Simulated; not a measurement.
Reactions of `BB(N)O`.

Program: an electronic-structure code. Geometries: PBE0-D4/def2-TZVP. ΔE: electronic, gas phase. CCSD(T)/CBS adds triple-zeta CCSD(T) − MP2 to the extrapolated MP2 energy (def2 sets, frozen cores). This one scheme is used for every species. DFT in def2-TZVPP. For Ge, Se outer-core shells are correlated without core-valence functions, which leaves a few kJ/mol of doubt a bond. Scalar relativity is left out up to krypton. One conformer a species, not always the lowest. Close contacts that the SMILES don't draw, and that count in the energies: Cl···B 2.13 Å in `BC(C)Cl`.

```json
{"reaction": "`BB(N)O` + `C=CNC` → `BN(C)C=C` + `NBO`", "HF/CBS(def2) (eV)": "-1.93", "PBE0-D4 (eV)": "-1.98", "B2PLYP (eV)": "-2.05", "CCSD(T)/CBS(def2) (eV)": "-2.06"}
{"reaction": "`BB(N)O` + `C[SiH](S)[SeH]` → `B[SiH](C)S` + `NB(O)[SeH]`", "HF/CBS(def2) (eV)": "0.13", "PBE0-D4 (eV)": "0.16", "B2PLYP (eV)": "0.17", "CCSD(T)/CBS(def2) (eV)": "0.18"}
{"reaction": "`BB(N)O` + `F[SiH2][SiH2]F` → `NB(O)[SiH2]F` + `B[SiH2]F`", "HF/CBS(def2) (eV)": "-0.02", "PBE0-D4 (eV)": "-0.07", "B2PLYP (eV)": "-0.06", "CCSD(T)/CBS(def2) (eV)": "-0.06"}
{"reaction": "`BB(N)O` + `NC[O][GeH3]` → `NCB(N)O` + `B[O][GeH3]`", "HF/CBS(def2) (eV)": "-2.42", "PBE0-D4 (eV)": "-2.44", "B2PLYP (eV)": "-2.49", "CCSD(T)/CBS(def2) (eV)": "-2.48"}
{"reaction": "`BB(N)O` + H₂ → `NBO` + BH₃", "HF/CBS(def2) (eV)": "-0.81", "PBE0-D4 (eV)": "-0.47", "B2PLYP (eV)": "-0.57", "CCSD(T)/CBS(def2) (eV)": "-0.51"}
{"reaction": "`BB(N)O` + `C1=NC1` → `BC1C=N1` + `NBO`", "HF/CBS(def2) (eV)": "-0.59", "PBE0-D4 (eV)": "-0.60", "B2PLYP (eV)": "-0.67", "CCSD(T)/CBS(def2) (eV)": "-0.62"}
{"reaction": "`BB(N)O` + `[OH][GeH2][SeH]` → `NB(O)[SeH]` + `[BH2][GeH2][OH]`", "HF/CBS(def2) (eV)": "0.10", "PBE0-D4 (eV)": "0.08", "B2PLYP (eV)": "0.09", "CCSD(T)/CBS(def2) (eV)": "0.03"}
{"reaction": "`BB(N)O` + `C=C(O)[SiH3]` → `BOC(=C)[SiH3]` + `NBO`", "HF/CBS(def2) (eV)": "-1.90", "PBE0-D4 (eV)": "-1.79", "B2PLYP (eV)": "-1.89", "CCSD(T)/CBS(def2) (eV)": "-1.85"}
{"reaction": "`BB(N)O` + CH₃NH₂ → `CNB(N)O` + BH₃", "HF/CBS(def2) (eV)": "-1.23", "PBE0-D4 (eV)": "-1.04", "B2PLYP (eV)": "-1.10", "CCSD(T)/CBS(def2) (eV)": "-1.09"}
{"reaction": "`BB(N)O` + `CCCl` → `BC(C)Cl` + `NBO`", "HF/CBS(def2) (eV)": "-0.27", "PBE0-D4 (eV)": "-0.55", "B2PLYP (eV)": "-0.51", "CCSD(T)/CBS(def2) (eV)": "-0.50"}
```

Largest T1 diagnostic: 0.014, for `BOC(=C)[SiH3]`.

Wall times of runs on species here (2 to 13 atoms): PBE0-D4/def2-TZVPP single point (25 runs), 0.05 to 8.5 s each on 2 to 4 threads; PBE0-D4/def2-TZVP relaxation (25 runs), 0.15 s to 1.8 min each on 2 to 4 threads; CCSD(T)/def2-TZVPP single point (25 runs), 0.1 s to 13 min each on 2 to 4 threads, plus one NVIDIA H100 GPU for one of the runs; PBE0-D4/def2-TZVP vibrational analysis (18 runs), 0.15 s to 5.8 min each on 2 to 4 threads. They ran on various AMD EPYC, Arm Neoverse and Intel Xeon processors (where recorded). Some hosts and some GPUs were shared, so the times are rough. The program was a development build.
